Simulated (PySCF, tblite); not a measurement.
Isomers of C6H9FOSi, one GFN2-xTB conformer each. Single-point energies are computed at PBE0/pcSseg-1 (PySCF, gas phase, no added dispersion term), electronic only.

Problem. Rank them by PBE0/pcSseg-1 energy, lowest first (kJ/mol).
A. `[CH2:1]=[C:2]([CH3:3])[C@:4]1([O:5][SiH3:6])[CH:7]=[C:8]1[F:9]` with C1–C2–C4–O5 1°, C2–C4–O5–Si6 176°
B. `[O:1]=[CH:2]/[CH:3]=[C:4](\[F:5])[SiH2:6][CH:7]1[CH2:8][CH2:9]1` with O1–C2–C3–C4 179°, C3–C4–Si6–C7 92°, C4–Si6–C7–C8 -85°
C. `[CH2:1]=[C:2]([CH3:3])[SiH2:4]/[C:5]([F:6])=[CH:7]\[CH:8]=[O:9]` with C1–C2–Si4–C5 7°, C2–Si4–C5–F6 -116°, C5–C7–C8–O9 -179°

Solution. C (0.0), B (5.8), A (118.9).

As drawn, the lowest has a C=O bond and an Si–C bond, which the highest lacks; the highest has a three-membered ring and an Si–O bond, which the lowest lacks. Neighbours about 10 kJ/mol apart or less (C=C(C)[SiH2]/C(F)=C\C=O and O=C/C=C(\F)[SiH2]C1CC1) can change places with a better method, another conformer or zero-point energy. GFN2-xTB itself gives, in the same order: 73.7, 63.0, 0.0. GFN2-xTB puts C=C(C)[C@]1(O[SiH3])C=C1F lowest instead; measured from each level's own lowest isomer, the values differ by up to 118.9 kJ/mol (C=C(C)[C@]1(O[SiH3])C=C1F: 0.0 against 118.9).

Problem. Which frontier levels, dipoles and rotational constants go with these structures?

Solution. 
| SMILES | HOMO (eV, PBE0/pcSseg-1) | LUMO (eV) | dipole (D) | A, B, C (MHz) |
| --- | --- | --- | --- | --- |
| C=C(C)[SiH2]/C(F)=C\C=O | -7.55 | -2.02 | 3.49 | 1599, 937.4, 693.8 |
| O=C/C=C(\F)[SiH2]C1CC1 | -7.37 | -1.95 | 4.24 | 2548, 630.4, 557.7 |
| C=C(C)[C@]1(O[SiH3])C=C1F | -7.09 | -0.08 | 1.32 | 1751, 1154, 797.2 |

Problem. What happens when harmonic zero-point energies from GFN2-xTB frequencies are added?

Solution. 
```
                   SMILES  ZPE (kJ/mol)  electronic (kJ/mol)  with ZPE (kJ/mol)
  C=C(C)[SiH2]/C(F)=C\C=O         335.8                  0.0                0.0
   O=C/C=C(\F)[SiH2]C1CC1         340.5                  5.8               10.4
C=C(C)[C@]1(O[SiH3])C=C1F         331.1                118.9              114.2
```

The zero-point energies span 9.4 kJ/mol. The order is unchanged.

Wall-clock times with 18 atoms in the input: PBE0/pcSseg-1 NMR shielding in PySCF (3 runs), 70 to 85 s each. They ran on one thread of Arm Neoverse N1. The hosts were shared with other jobs, which can slow a run.
